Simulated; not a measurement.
`CC(Br)[TeH]` + `FC1CO1` → `FC1([TeH])CO1` + `CCBr` at 700 K and 1 bar (formal exchange of groups at a Te–C bond).

Isolated molecules relaxed with PBE0-D4/def2-TZVP; ΔE leaves out vibrations. CCSD(T)/CBS adds triple-zeta CCSD(T) − MP2 to the extrapolated MP2 energy (def2 sets, frozen cores). def2 core potentials past Kr. For Br, Te outer-core shells are correlated without core-valence functions, which leaves a few kJ/mol of doubt a bond. Scalar relativity is left out up to krypton.

```
        species  CCSD(T)/CBS energy (Eh)  H − E (kJ/mol)  S (J/(mol·K))
  `CC(Br)[TeH]`              -2920.15173           229.9          446.9
       `FC1CO1`               -252.81736           177.0          333.8
`FC1([TeH])CO1`               -520.52776           184.2          429.1
         `CCBr`              -2652.43806           222.3          358.3
```

H − E and S are ideal-gas, rigid-rotor, harmonic terms from PBE0-D4/def2-TZVP, for one conformer and one mirror image of each species. 1 Eh = 2625.50 kJ/mol, R = 8.31446 J/(mol·K).

Problem. By hand: ΔE, ΔH, ΔS and ΔG.

Solution. ΔE = (-520.52776) + (-2652.43806) − (-2920.15173) − (-252.81736) = 0.00327 Eh = 8.6 kJ/mol. Δ(H − E) = 184.2 + 222.3 − 229.9 − 177.0 = -0.4, so ΔH = 8.2 kJ/mol. ΔS = 429.1 + 358.3 − 446.9 − 333.8 = 6.7 J/(mol·K). ΔG = 8.2 − 700 × (6.7)/1000 = 3.5 kJ/mol.

Problem. By hand: the equilibrium constant, and the temperature at which ΔG would vanish if ΔH and ΔS stayed fixed.

Solution. log₁₀ K = −ΔG/(RT ln 10) = -0.3. ΔG = 0 at ΔH/ΔS = 1224 K, though so small a ΔH makes that figure unsure.

TΔS isn't small against ΔH here. The sign of ΔG lies within the doubt. A doubt of 5 kJ/mol in ΔE shifts log₁₀ K by 0.4 here. Other conformers and mirror images would add mixing entropy, several J/(mol·K) or more a flexible species. These are equilibria of isolated gas molecules and say nothing of rates. Largest T1 diagnostic: 0.012 (customary marks: 0.02 for closed shells, 0.045 for open ones).

Wall-clock times of runs on species here (7 to 9 atoms): PBE0-D4/def2-TZVP relaxation (4 runs), 18 to 38 s each; PBE0-D4/def2-TZVP vibrational analysis (4 runs), 60 s to 2.7 min each. They ran on 2 to 4 threads of Arm Neoverse V1 (where recorded). Some hosts were shared, and the program was a development build.
